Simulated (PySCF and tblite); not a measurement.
The numbers below are computed, except where a source is named.
C₅H₄BrNO, numbered as in [O-:1][n+:2]1[cH:3][cH:4][cH:5][cH:6][c:7]1[Br:8].

Search: ETKDG, MMFF94s, GFN2-xTB, 45 starts; geometries at GFN2-xTB. Energies: B3LYP-D3(BJ)/def2-SVP (IEF-PCM, water), with GFN2-xTB thermal terms (modes under about 100 cm⁻¹ blended into free rotors). Symmetry numbers and mirror images are counted. Conformers within 2.5 kcal/mol (GFN2-xTB free energy) were kept, 4 at most. GIAO shieldings: WP04/pcSseg-1 (IEF-PCM, water). Shifts are against TMS (¹H), TMS (¹³C) at the same level. Codes: tblite and PySCF.

Q: Predict the averaged NMR shifts at 298.15 K.

A: ¹H: 8.41 (H3, 1H), 7.87 (H6, 1H), 7.54 (H4, 1H), 7.37 (H5, 1H) ppm. ¹³C: 161.3 (C7), 148.3 (C3), 138.8 (C6), 134.0 (C4), 132.4 (C5) ppm.

Spin–orbit effects of the heavy atoms on shieldings are missing. At a carbon that bears Br the missing effect is some 10 ppm, beside I tens of ppm. Shifts are unscaled: against experiment ¹³C can be off by 15 ppm or more and ¹H by 0.8 ppm.

Time and hardware: the calculation behind this (12 atoms in its input) took 19 s of wall time on one thread of AMD EPYC 9R45. The host was shared with other jobs, which can slow a run.
